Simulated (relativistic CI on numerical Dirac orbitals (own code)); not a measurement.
Line list: Electric-dipole lines, Bk XCI

Method of calculation: Dirac-Coulomb-Breit CI, orbitals from a KLI potential per configuration, model QED, unscaled Slater integrals (own radial code, finite nucleus).

Configuration list (outside the closed core 1s2): 2s2 2p3, 2s 2p4, 2p5, 2s2 2p2 3s, 2s2 2p2 3p, 2p4 3s, 2s2 2p2 3d, 2p4 3p, 2p4 3d, 2s 2p3 3s, 2s 2p3 3p, 2s 2p3 3d, 2s2 2p2 4s, 2s2 2p2 4p, 2s2 2p2 4d, 2s2 2p2 4f. Levels of other configurations are missing.

```tsv
λ vac (Å)	Lower	Upper	A (s⁻¹)	E lower (Ry)	E upper (Ry)
0.5634	2s2 2p3 2D°_5/2 [3]	2s2 2p2 3d 2F_7/2 [135]	4.70e+15	379.94	1997.38
0.5654	2s2 2p3 2P°_3/2 [1]	2s2 2p2 3d 2D_3/2 [51]	5.50e+15	0.00	1611.77
0.5655	2s 2p4 4P_5/2 [5]	2s 2p3 3d 4P°_3/2 [175]	5.68e+15	418.97	2030.41
0.5655	2s2 2p3 2P°_3/2 [1]	2s2 2p2 3d 2D_5/2 [50]	6.21e+15	0.00	1611.32
0.5657	2s 2p4 4P_5/2 [5]	2s 2p3 3d 4D°_5/2 [169]	5.03e+15	418.97	2029.74
0.7241	2s2 2p3 2P°_3/2 [8]	2s2 2p2 3d 2P_3/2 [153]	6.51e+15	766.58	2025.09
0.7242	2s2 2p3 2P°_3/2 [8]	2s2 2p2 3d 2D_5/2 [151]	5.55e+15	766.58	2024.97
0.7245	2s2 2p3 4S°_3/2 [2]	2s2 2p2 3d 2D_5/2 [59]	3.97e+15	378.51	1636.35
0.7247	2s2 2p3 2D°_5/2 [3]	2s2 2p2 3d 2F_7/2 [60]	7.11e+15	379.94	1637.40
0.7250	2s2 2p3 4S°_3/2 [2]	2s2 2p2 3d 2F_5/2 [57]	2.21e+15	378.51	1635.42
0.7253	2s2 2p3 4S°_3/2 [2]	2s2 2p2 3d 2P_3/2 [55]	2.32e+15	378.51	1634.91
0.7258	2s2 2p3 2D°_5/2 [3]	2s2 2p2 3d 2F_5/2 [57]	1.75e+15	379.94	1635.42
0.7269	2s2 2p3 2P°_3/2 [1]	2s2 2p2 3d 2D_5/2 [20]	4.58e+15	0.00	1253.58
0.7270	2s 2p4 4P_5/2 [5]	2s 2p3 3d 4D°_7/2 [82]	6.14e+15	418.97	1672.45
0.7272	2s 2p4 4P_5/2 [5]	2s 2p3 3d 4D°_5/2 [81]	3.47e+15	418.97	1672.04
0.7277	2s2 2p3 2P°_1/2 [4]	2s2 2p2 3d 2D_3/2 [62]	4.37e+15	386.31	1638.51
0.7283	2s 2p4 2P_3/2 [7]	2s 2p3 3d 2D°_5/2 [86]	6.52e+15	430.88	1682.12
2.0899	2s2 2p2 3d 2D_3/2 [18]	2s2 2p2 4f 2F°_5/2 [78]	1.12e+15	1227.29	1663.33
2.1149	2s2 2p3 2P°_3/2 [1]	2s 2p4 2P_3/2 [7]	3.39e+14	0.00	430.88
2.2009	2s2 2p2 3d 2D_5/2 [20]	2s2 2p2 4f 2F°_7/2 [79]	8.21e+14	1253.58	1667.63
```

Terms are leading LS components. Brackets give the number of a level in order of energy, since labels repeat. The list gives strong lines, with weight on those to low levels, without lines whose two gauges differ by over a factor of 2.5, among the lowest 200 of 359 levels, so that lines to higher ones, which can be the strongest, are missing. Levels whose partners in the same complex of configurations lie outside the list can be far off, and so can their lines. Rates are taken at the computed energies, electric ones in the length gauge.

At this charge energies of transitions that change n are usually good to better than 1 %, and those within a shell (Δn = 0) to a few per cent.

LS names give the leading component of a level, which can be under half, so a name can repeat, a term be missing and a line seem to break the LS rules.

Time and hardware: the run behind this needed 0.47 s on one thread (processor not recorded).
